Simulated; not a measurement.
The numbers below are computed, except where a source is named.
The ytterbium ion Yb25+, configuration [Kr] 4d9 (the NIST ground configuration). Level of theory: Dirac Kohn-Sham, exchange-only B88, spin-unpolarised, spherical densities, point nucleus; open shells are shared between the two j in proportion to 2j + 1 (a radial shooting solver on a logarithmic mesh with Libxc functionals).

Normalised radial functions P(r) = r R(r) (large component), r in bohr:

r           4s1/2    4p3/2
0.001499   0.1936   0.0054
0.002165   0.2516   0.0107
0.003104   0.3171   0.0207
0.004485   0.3864   0.0402
0.006479   0.4422   0.0762
0.009362   0.4552   0.1399
0.01353    0.3806   0.2448
0.01954    0.1699   0.3986
0.02824   -0.1866   0.5806
0.04047   -0.5715   0.7013
0.05848   -0.7144   0.5908
0.08449   -0.2665   0.0725
0.1221     0.6499  -0.7024
0.1764     1.0352  -0.9894
0.2548    -0.0303  -0.0676
0.3682    -1.5279   1.3534
0.5278    -1.5750   1.6049
0.7625    -0.5978   0.7287
1.102     -0.0750   0.1171
1.592     -0.0021   0.0047

4s1/2: eigenvalue -1208.0 eV, 3 radial nodes at r = 0.0237, 0.0948, 0.253 bohr, <r> = 0.460 bohr, 90 % of the charge inside 0.655 bohr. 4p3/2: eigenvalue -1060.2 eV, 2 radial nodes at r = 0.0876, 0.259 bohr, <r> = 0.486 bohr, 90 % of the charge inside 0.697 bohr.

The calculation behind this took 0.12 s of wall time on one thread (processor not recorded).
